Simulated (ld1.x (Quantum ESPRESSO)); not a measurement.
# Building the TM potential for Es (Z = 99) (PBE, scalar-relativistic).

Es (Z = 99), norm-conserving Troullier–Martins (Kleinman–Bylander form), made with ld1.x (Quantum ESPRESSO) 7.5 (PBE, scalar-relativistic). Core [Rn] 5f10, reference 6d1 7s2 7p0. Waves: 7s (bound): rc 2.90 bohr; 6d (bound): rc 2.15 bohr; 7p (bound, empty): rc 5.22 bohr. Local part: the p channel. Core correction: Bessel-smoothed model core inside 2.15 bohr.

Poles of the logarithmic derivatives, all-electron (AE) and pseudo (PS). s: poles at -0.3, 1.3, 3.7 (AE) and -0.3, 1.0, 2.1, 4.6 (PS) Ry. p: poles at 0.2, 2.0, 4.6 (AE) and 0.2, 1.6, 3.5 (PS) Ry. d: poles at -0.1, 1.1, 3.1 (AE) and -0.1, 1.2, 3.8 (PS) Ry. Test radius 5.67 bohr.

- Cutoffs needed: 10 Ry and 21 Ry (the cutoffs (Ry, on a coarse ladder) from which the occupation-weighted sum of valence levels, in a spherical-Bessel basis at the reference potential, stays within 10 and 1 mRy of its value at 400 Ry)
- Ghost test: no extra level below or beside the all-electron valence levels (s, d, p, f tested) (spherical-Bessel basis up to 400 Ry, 20 bohr box)
- Largest excitation error: -139 meV (all-electron minus pseudo) for 6d1 7s0 7p0, out of 7 test configurations

The run behind this took 4.5 s of wall time on one thread (processor not recorded).
